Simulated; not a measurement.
Values are calculated unless marked as measured or tabulated.
The boron ion B4+, 1 electrons, occupied as 2p1 (not the ground configuration).

Level of theory: non-relativistic Kohn-Sham, LDA (Slater exchange, Perdew-Wang correlation), spin-polarised, spherical densities, point nucleus; open shells are filled with parallel spins first (a radial shooting solver on a logarithmic mesh with Libxc functionals).

Energy parts (eV):
part                    energy
total                  -83.983
kinetic                 83.559
electron-nucleus      -168.588
Hartree                 12.248
exchange-correlation   -11.202

Orbitals (lengths in bohr, moments of r in powers of bohr; r(max) is where P^2 peaks):
orbital  occ.  eigenvalue (eV)   <1/r>  r(max)    <r^4>     <r>
1s up       0        -326.1980   4.963  0.2015  0.03721  0.3024
2p up       1         -75.3275   1.239  0.8067    2.795   1.009
3p up       0         -29.5658  0.5322   2.462    92.19   2.604
3d up       0         -29.2214  0.5396   1.839    48.72   2.175

The highest occupied level is 2p up at -75.327 eV. The configuration is held as typed, so some empty levels lie below it. The density falls to 0.001 e/bohr^3 at r = 2.17 bohr.

Run on one thread of a shared host, so times are rough (Arm Neoverse N1): 0.04 s of CPU time, 0.04 s wall, 9 iterations on 2476 mesh points.
